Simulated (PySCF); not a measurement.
Heavy-atom effects in `[InH2][F]`, FH$_{2}$In

Atoms are numbered as in `[F:1][InH2:2]`. Each H is labelled by its parent atom.

Level of theory for the GIAO shieldings: PBE0/pcJ-1 (dyall-v2z on In), no solvent, Gaussian nuclear model, PBE0-D3(BJ)/def2-SVP geometry (PySCF 2.14 with density-fitted X2C routines).

Equivalent atoms are averaged.

Isotropic shieldings, non-relativistic:
```json
{"atoms": "In2", "σ (ppm)": "2887"}
{"atoms": "F1", "σ (ppm)": "309.2"}
{"atoms": "H(In2)", "σ (ppm)": "25.83"}
```

(1) Give the shieldings of the two-component calculation and the changes.

(2) How much does spin–orbit coupling lower the total energy, and what happens to the HOMO–LUMO gap?

## Answers

(1) 
```json
{"atoms": "In2", "place against the nearest atom past Zn": "itself", "scalar change": "-21", "spin change": "+819", "σ, full (ppm)": "3685"}
{"atoms": "F1", "place against the nearest atom past Zn": "bonded", "scalar change": "-18.4", "spin change": "+12.1", "σ, full (ppm)": "302.9"}
{"atoms": "H(In2)", "place against the nearest atom past Zn": "bonded", "scalar change": "-0.63", "spin change": "-4.56", "σ, full (ppm)": "20.64"}
```

Scalar change: spin-free X2C less non-relativistic. Spin change: spin–orbit X2C less spin-free X2C; at a heavy nucleus it also holds the spin-dependent field terms, which shield all compounds of the element alike (a few ppm at F already). At H(In2) (bonded): deshielded by 4.56 ppm, so its chemical shift rises against a spin-free estimate.

(2) With screened-nuclear spin–orbit coupling the energy falls by 19.9 eV, nearly all of it in the cores of the heavy atoms; the gap stays at 6.89 eV.

Run times: 3 timed runs behind this (PBE0/pcJ-1 In:dyall-v2z NMR shielding; inputs of 4 atoms) took 14 to 49 s of wall time each, on one thread of Intel Xeon Platinum 8488C. The hosts were shared with other jobs.
